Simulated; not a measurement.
The lead ion Pb+, configuration [Xe] 4f14 5d9.75 6s2 6p1.25 (fractional occupations, a model configuration).

All-electron calculation, scalar-relativistic Kohn-Sham, BLYP, spin-polarised, spherical densities, point nucleus; open shells are filled with parallel spins first (spin-orbit coupling, left out, can overturn this in heavy ions). Program: a radial shooting solver on a logarithmic mesh with Libxc functionals.

Energy parts (hartree):
| part | energy |
|---|---|
| total | -20882.5689 |
| kinetic | 23612.8319 |
| electron-nucleus | -52120.2600 |
| Hartree | 8012.0155 |
| exchange-correlation | -387.1564 |

Orbitals (lengths in bohr, moments of r in powers of bohr):
| orbital | occ. | eigenvalue (hartree) | <r^2> | <r^4> | <1/r> |
|---|---|---|---|---|---|
| 1s up | 1 | -3239.672 | 0.0003570 | 3.529e-07 | 101.5 |
| 1s down | 1 | -3239.671 | 0.0003570 | 3.529e-07 | 101.5 |
| 2s up | 1 | -579.7251 | 0.005417 | 0.00005095 | 23.82 |
| 2s down | 1 | -579.7240 | 0.005417 | 0.00005095 | 23.82 |
| 2p up | 3 | -497.2304 | 0.004617 | 0.00004234 | 20.91 |
| 2p down | 3 | -497.2293 | 0.004617 | 0.00004234 | 20.91 |
| 3s up | 1 | -139.4095 | 0.03484 | 0.001828 | 8.824 |
| 3s down | 1 | -139.4088 | 0.03484 | 0.001828 | 8.824 |
| 3p up | 3 | -115.7633 | 0.03612 | 0.002043 | 7.979 |
| 3p down | 3 | -115.7625 | 0.03612 | 0.002043 | 7.979 |
| 3d up | 5 | -91.66999 | 0.02992 | 0.001568 | 7.489 |
| 3d down | 5 | -91.66897 | 0.02992 | 0.001568 | 7.489 |
| 4s up | 1 | -31.81088 | 0.1665 | 0.03994 | 3.800 |
| 4s down | 1 | -31.80940 | 0.1665 | 0.03993 | 3.800 |
| 4p up | 3 | -24.06375 | 0.1910 | 0.05374 | 3.414 |
| 4p down | 3 | -24.06229 | 0.1910 | 0.05373 | 3.414 |
| 4d up | 5 | -15.10576 | 0.2144 | 0.07230 | 3.069 |
| 4d down | 5 | -15.10408 | 0.2144 | 0.07228 | 3.069 |
| 5s up | 1 | -5.63143 | 0.8144 | 0.9539 | 1.600 |
| 5s down | 1 | -5.62450 | 0.8141 | 0.9529 | 1.600 |
| 4f up | 7 | -5.21496 | 0.2467 | 0.1191 | 2.675 |
| 4f down | 7 | -5.21291 | 0.2466 | 0.1189 | 2.675 |
| 5p up | 3 | -3.48303 | 1.074 | 1.717 | 1.368 |
| 5p down | 3 | -3.47516 | 1.073 | 1.712 | 1.368 |
| 5d up | 5 | -1.09872 | 1.953 | 6.578 | 1.013 |
| 5d down | 4.75 | -1.08725 | 1.936 | 6.438 | 1.016 |
| 6s up | 1 | -0.73668 | 5.616 | 48.02 | 0.5719 |
| 6s down | 1 | -0.71161 | 5.599 | 48.09 | 0.5746 |
| 6p up | 1.25 | -0.38636 | 9.954 | 156.9 | 0.4239 |
| 6p down | 0 | -0.36060 | 10.28 | 170.3 | 0.4196 |
| 7s up | 0 | -0.16913 | 37.29 | 2048 | 0.2194 |

The highest occupied level is 6p up at -10.513 eV. The density falls to 0.001 e/bohr^3 at r = 4.28 bohr. Summed over all electrons, <r^2> = 58.39 bohr^2, which gives a Langevin (diamagnetic) susceptibility term of -46.2 x 10^-6 cm^3/mol.

Time and hardware: the run behind this took 0.37 s of wall time on one thread (processor not recorded).
